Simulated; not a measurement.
The francium ion Fr82+, 5 electrons, occupied as [He] 2s2 2p1. Method: scalar-relativistic Kohn-Sham, XLYP, spin-polarised, spherical densities, point nucleus; open shells are filled with parallel spins first (spin-orbit coupling, left out, can overturn this in heavy ions); computed with a radial shooting solver on a logarithmic mesh with Libxc functionals.

Local quantities along the radius. ELF = 1/(1 + alpha^2) is the electron localisation function; alpha = (tau - tau_W)/tau_unif compares the Pauli kinetic energy density with that of the uniform gas (summed over spins); -r V(r) is the screened charge that the Kohn-Sham potential of spin up presents (atomic units); 4 pi r^2 rho is in e/bohr. tau is taken from the large components.

r (bohr),ELF,alpha,-r V(r),4 pi r^2 rho
0.0006368,1.000,0.003011,86.94,8.654
0.0007654,1.000,0.003181,86.92,11.24
0.00092,1.000,0.003394,86.88,14.53
0.001115,1.000,0.003679,86.84,18.87
0.00134,1.000,0.004032,86.79,24.09
0.001611,1.000,0.004492,86.73,30.50
0.001952,1.000,0.005134,86.66,38.60
0.002346,1.000,0.005973,86.58,47.80
0.00282,1.000,0.007139,86.48,58.34
0.003417,1.000,0.008897,86.36,70.52
0.004107,1.000,0.01142,86.23,82.77
0.004936,1.000,0.01531,86.08,94.73
0.005981,1.000,0.02200,85.90,105.6
0.00719,0.999,0.03315,85.71,112.8
0.008642,0.997,0.05368,85.50,115.2
0.01047,0.991,0.09685,85.27,111.5
0.01259,0.966,0.1866,85.03,101.5
0.01513,0.868,0.3903,84.77,86.69
0.01833,0.565,0.8768,84.50,69.25
0.02204,0.251,1.729,84.22,55.01
0.02649,0.145,2.427,83.95,46.99
0.03209,0.209,1.948,83.70,46.54
0.03858,0.480,1.042,83.50,50.92
0.04637,0.780,0.5309,83.29,54.23
0.05618,0.901,0.3309,83.06,50.80
0.06753,0.926,0.2836,82.86,39.71
0.08118,0.908,0.3175,82.68,24.91
0.09836,0.825,0.4613,82.52,11.60
0.1182,0.583,0.8450,82.41,4.082
0.1421,0.196,2.024,82.42,0.9997
0.1722,0.020,7.002,82.30,0.1455
0.207,0.001,33.11,83.10,0.01370

On this mesh the ELF has minima near r = 0.026 bohr, which separate the shells, and maxima near 0.068 (0.93).

The run behind this needed 0.13 s of wall time on one thread (processor not recorded).
